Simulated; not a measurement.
All-electron atom: Er V in [Kr] 4d10 4f10.25 5s2 5p5.75 (fractional occupations, a model configuration). All-electron calculation, Dirac Kohn-Sham, exchange-only LDA, spin-unpolarised, spherical densities, finite nucleus; open shells are shared between the two j in proportion to 2j + 1; Fermi nuclear charge, rms radius 5.2516 fm. Program: a radial shooting solver on a logarithmic mesh with Libxc functionals.

Normalised radial functions P(r) = r R(r) (large component), r in bohr:

```
   r/bohr * 4f5/2, o 4f7/2, + 5d5/2 (the largest magnitude, 1.18, reaches the edge; | marks zero, & curves that meet)
 0.001136                             &
 0.001311                             &
 0.001515                             &
 0.001749                             &
  0.00202                             &
 0.002333                             &
 0.002694                             &
 0.003112                             &
 0.003565                             &
 0.004117                             &
 0.004755                             &
 0.005491                             &
 0.006342                             &
 0.007324                             &
 0.008458                             &
 0.009768                             &
  0.01128                             &
  0.01303                             &
  0.01505                             &
  0.01738                             &
  0.02007                             &
  0.02318                             &
  0.02677                             &
  0.03091                             &+
   0.0357                             &+
  0.04123                             &+
  0.04761                             & +
  0.05499                             & +
  0.06351                             |& +
  0.07276                             |&  +
  0.08403                             | & +
  0.09704                             | &  +
   0.1121                             |  & +
   0.1294                             |    &+
   0.1495                             |    + &
   0.1726                             |   +    &
   0.1994                             |  +        &
   0.2302                             |+             &
   0.2659                           + |                 &
   0.3071                        +    |                    &
   0.3546                      +      |                       &
   0.4096                     +       |                         &
    0.473                     +       |                          &
   0.5463                      +      |                          &
   0.6309                         +   |                         &
   0.7286                             +                       &
   0.8415                             |    +               &
   0.9718                             |         +       &
    1.122                             |             &o
    1.296                             |          &     +
    1.485                             |        &        +
    1.715                             |     &           +
    1.981                             |   &            +
    2.287                             |  &           +
    2.642                             | &         +
    3.051                             |&      +
    3.523                             &    +
    4.069                             &  +
    4.699                             &+
    5.427                             &+
    6.267                             &
```

4f5/2: eigenvalue -53.984 eV, 0 radial nodes, <r> = 0.730 bohr, 90 % of the charge inside 1.23 bohr. 4f7/2: eigenvalue -52.767 eV, 0 radial nodes, <r> = 0.740 bohr, 90 % of the charge inside 1.25 bohr. 5d5/2 (empty): eigenvalue -36.490 eV, 2 radial nodes at r = 0.239, 0.723 bohr, <r> = 1.91 bohr, 90 % of the charge inside 2.83 bohr.

The run behind this needed 0.17 s on one thread (processor not recorded).
